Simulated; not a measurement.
A relaxation, step by step

C₂H₃AlCl₂, closed shell, PBE0-D4/def2-TZVP. Settings:

```yaml
hamiltonian: {xc: pbe0, dispersion: d4}
relax: {f_tol: 0.005, max_steps: 200}
```

Start, a step off a saddle point along its unstable mode:

```
atom    x (Å)    y (Å)    z (Å)
 Al1  -0.8256   0.3141  -0.3756
  H2  -0.4949  -1.1610   0.5196
 Cl3  -1.3066  -0.1174  -2.3751
 Cl4  -2.0642   1.5805   0.7533
  C5   0.9943   0.4584  -0.0177
  C6   0.7554  -0.6970   0.5686
  H7   1.7857   1.1580  -0.2124
  H8   1.1559  -1.5355   1.1393
```

| step | energy less the last (meV) | largest force component (eV/Å) |
| --- | --- | --- |
| 1 | 1571.5 | 1.748 |
| 3 | 789.9 | 3.695 |
| 5 | 359.2 | 0.679 |
| 7 | 210.3 | 1.031 |
| 9 | 173.9 | 0.311 |
| 11 | 158.8 | 0.043 |
| 13 | 158.3 | 0.030 |
| 15 | 158.2 | 0.001 |
| 17 (rejected trial) | 158.4 | 0.156 |
| 19 | 157.0 | 0.163 |
| 21 | 146.7 | 0.488 |
| 23 | 94.3 | 0.291 |
| 25 | 37.1 | 0.383 |
| 27 | 5.4 | 0.172 |
| 29 | 1.3 | 0.190 |
| 31 | 0.0 | 0.003 |

Step 9, positions (Å) and forces (eV/Å):

| atom | x | y | z | Fx | Fy | Fz |
| --- | --- | --- | --- | --- | --- | --- |
| Al1 | -0.963 | 0.788 | -0.669 | -0.014 | -0.163 | 0.103 |
| H2 | -0.048 | -1.569 | 0.864 | 0.218 | -0.032 | 0.019 |
| Cl3 | -1.607 | 0.162 | -2.555 | 0.028 | 0.072 | 0.008 |
| Cl4 | -2.346 | 1.839 | 0.491 | 0.037 | 0.040 | -0.054 |
| C5 | 0.733 | 0.220 | 0.058 | 0.048 | 0.261 | -0.112 |
| C6 | 0.827 | -0.934 | 0.711 | -0.242 | -0.311 | 0.156 |
| H7 | 1.645 | 0.805 | -0.036 | 0.027 | 0.055 | -0.067 |
| H8 | 1.759 | -1.310 | 1.136 | -0.102 | 0.078 | -0.052 |

Step 11, positions (Å) and forces (eV/Å):

| atom | x | y | z | Fx | Fy | Fz |
| --- | --- | --- | --- | --- | --- | --- |
| Al1 | -1.002 | 0.751 | -0.656 | -0.034 | 0.027 | -0.026 |
| H2 | 0.029 | -1.660 | 0.923 | 0.025 | 0.025 | 0.010 |
| Cl3 | -1.606 | 0.258 | -2.593 | 0.022 | -0.012 | 0.009 |
| Cl4 | -2.344 | 1.917 | 0.438 | 0.022 | -0.011 | 0.014 |
| C5 | 0.688 | 0.176 | 0.069 | 0.029 | 0.028 | 0.005 |
| C6 | 0.846 | -0.964 | 0.741 | 0.012 | -0.043 | -0.017 |
| H7 | 1.577 | 0.795 | -0.061 | -0.043 | -0.027 | 0.007 |
| H8 | 1.811 | -1.272 | 1.140 | -0.032 | 0.012 | -0.002 |

Step 27, positions (Å) and forces (eV/Å):

```csv
atom,x,y,z,Fx,Fy,Fz
Al1,-0.984,0.670,-0.760,0.007,-0.012,-0.029
H2,0.014,-0.777,1.692,-0.029,0.049,-0.019
Cl3,-1.272,1.406,-2.690,-0.001,0.016,-0.003
Cl4,-2.585,0.780,0.575,0.007,-0.012,0.010
C5,0.680,-0.108,-0.215,0.172,-0.125,0.105
C6,0.824,-0.705,0.971,-0.062,-0.004,0.060
H7,1.560,-0.109,-0.858,-0.089,0.085,-0.089
H8,1.763,-1.157,1.285,-0.005,0.003,-0.036
```

Last step (31):

Al1  (-0.977, 0.650, -0.769)
H2  (0.015, -0.682, 1.707)
Cl3  (-1.252, 1.498, -2.655)
Cl4  (-2.583, 0.690, 0.566)
C5  (0.682, -0.149, -0.234)
C6  (0.824, -0.681, 0.981)
H7  (1.537, -0.185, -0.908)
H8  (1.754, -1.141, 1.312)
(Å)

Hardware: 4 CPU threads of an Arm Neoverse V2, shared host. Wall time about 100 s.
